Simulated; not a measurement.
Ionisation of the radium ion Ra3+, [Hg] 6p5, to [Hg] 6p4 as the strength of local exchange is varied. Method: scalar-relativistic Kohn-Sham, Slater X-alpha exchange (alpha = 2/3 is LDA exchange), no correlation, spin-unpolarised, spherical densities, finite nucleus; Fermi nuclear charge, rms radius 5.7211 fm; computed with a radial shooting solver on a logarithmic mesh with Libxc functionals.

alpha = 0.629: E(Ra3+) (hartree) -24915.7014; exchange (hartree) -389.7738; IE (eV) 42.599; -e of the level emptied (eV) 37.225 (6p); <r> of it (bohr) 2.013
alpha = 0.652: E(Ra3+) (hartree) -24930.0603; exchange (hartree) -404.2551; IE (eV) 42.978; -e of the level emptied (eV) 37.593 (6p); <r> of it (bohr) 2.007
alpha = 0.667: E(Ra3+) (hartree) -24939.4291; exchange (hartree) -413.7081; IE (eV) 43.226; -e of the level emptied (eV) 37.834 (6p); <r> of it (bohr) 2.003
alpha = 0.704: E(Ra3+) (hartree) -24962.5537; exchange (hartree) -437.0550; IE (eV) 43.841; -e of the level emptied (eV) 38.430 (6p); <r> of it (bohr) 1.992
alpha = 0.824: E(Ra3+) (hartree) -25037.6975; exchange (hartree) -513.0617; IE (eV) 45.865; -e of the level emptied (eV) 40.397 (6p); <r> of it (bohr) 1.960
alpha = 0.832: E(Ra3+) (hartree) -25042.7150; exchange (hartree) -518.1444; IE (eV) 46.002; -e of the level emptied (eV) 40.530 (6p); <r> of it (bohr) 1.958
alpha = 0.85: E(Ra3+) (hartree) -25054.0079; exchange (hartree) -529.5876; IE (eV) 46.310; -e of the level emptied (eV) 40.830 (6p); <r> of it (bohr) 1.953
alpha = 0.966: E(Ra3+) (hartree) -25126.9042; exchange (hartree) -603.5699; IE (eV) 48.318; -e of the level emptied (eV) 42.786 (6p); <r> of it (bohr) 1.923

NIST Atomic Spectra Database: 41 +/- 1.7 eV (theoretical). The central value is not met in this range of alpha. Spin polarisation and multiplet splitting are left out, so open shells lie too high by an amount that depends on their filling. Spin-orbit splitting is averaged out at the scalar-relativistic level.

Beside tabulated values, note that spin-unpolarised runs miss the spin-polarisation part of the exchange energy of open shells, and scalar-relativistic runs lack spin-orbit coupling.

Cost: 16 timed runs behind this needed 0.2 to 0.23 s of wall time each (median 0.21 s), on one thread (processor not recorded).
